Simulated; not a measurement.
`BB1CN1` + CH₄ → `CB1CN1` + BH₃ at 400 K and 1 bar (formal exchange of groups at a B–B bond).

Computed with an electronic-structure code on PBE0-D4/def2-TZVP structures; ΔE is electronic, products minus reactants. CCSD(T)/CBS adds triple-zeta CCSD(T) − MP2 to the extrapolated MP2 energy (def2 sets, frozen cores). This one scheme is used for every species.

```csv
species,CCSD(T)/CBS energy (Eh),H − E (kJ/mol),S (J/(mol·K))
`BB1CN1`,-145.29038,198.0,321.6
CH₄,-40.46206,131.3,197.2
`CB1CN1`,-159.19868,241.9,326.1
BH₃,-26.55200,82.6,199.4
```

H − E and S are ideal-gas, rigid-rotor, harmonic terms from PBE0-D4/def2-TZVP, for one conformer and one mirror image of each species. 1 Eh = 2625.50 kJ/mol, R = 8.31446 J/(mol·K).

**Question.** By hand: ΔE, ΔH, ΔS and ΔG.

**Answer.** ΔE = (-159.19868) + (-26.55200) − (-145.29038) − (-40.46206) = 0.00176 Eh = 4.6 kJ/mol. Δ(H − E) = 241.9 + 82.6 − 198.0 − 131.3 = -4.8, so ΔH = -0.2 kJ/mol. ΔS = 326.1 + 199.4 − 321.6 − 197.2 = 6.7 J/(mol·K). ΔG = -0.2 − 400 × (6.7)/1000 = -2.9 kJ/mol.

**Question.** By hand: the equilibrium constant, and the temperature at which ΔG would vanish if ΔH and ΔS stayed fixed.

**Answer.** log₁₀ K = −ΔG/(RT ln 10) = 0.4. ΔH and −TΔS have one sign here, so there is no such temperature. One of them is within its doubt of zero, so this could turn.

TΔS isn't small against ΔH here. The sign of ΔG lies within the doubt. A doubt of 5 kJ/mol in ΔE shifts log₁₀ K by 0.7 here. Other conformers and mirror images would add mixing entropy, several J/(mol·K) or more a flexible species. These are equilibria of isolated gas molecules and say nothing of rates. Largest T1 diagnostic: 0.015 (customary marks: 0.02 for closed shells, 0.045 for open ones).

Wall-clock times of runs on species here (4 to 10 atoms): PBE0-D4/def2-TZVP relaxation (4 runs), 0.85 to 35 s each; PBE0-D4/def2-TZVP vibrational analysis (4 runs), 1.7 s to 2 min each. They ran on 2 threads of Arm Neoverse V1 (where recorded). Some hosts were shared with other jobs. The program was a development build.
